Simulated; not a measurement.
Task: Species: Np LXXXV. Configuration: [He] 2s2 2p5. All-electron calculation, Dirac Kohn-Sham, PBEsol, spin-unpolarised, spherical densities, point nucleus; open shells fill j = l - 1/2 first. Program: a radial shooting solver on a logarithmic mesh with Libxc functionals.

Spin-orbit splittings of the eigenvalues, e(l+1/2) - e(l-1/2), with zeta = 2 splitting/(2l+1) and mean radii in bohr:

shell  occ.  splitting (eV)  zeta (eV)  <r> j=l-1/2  <r> j=l+1/2
2p        5            4218       2812      0.04404      0.05394
3p        0            1196      797.6       0.1227       0.1372
3d        0               ?          ?       0.1158       0.1202

Estimate the 3d splitting.

Result: 270.4 eV (zeta = 108.2 eV).

The run behind this took 0.07 s of wall time on one thread (processor not recorded).
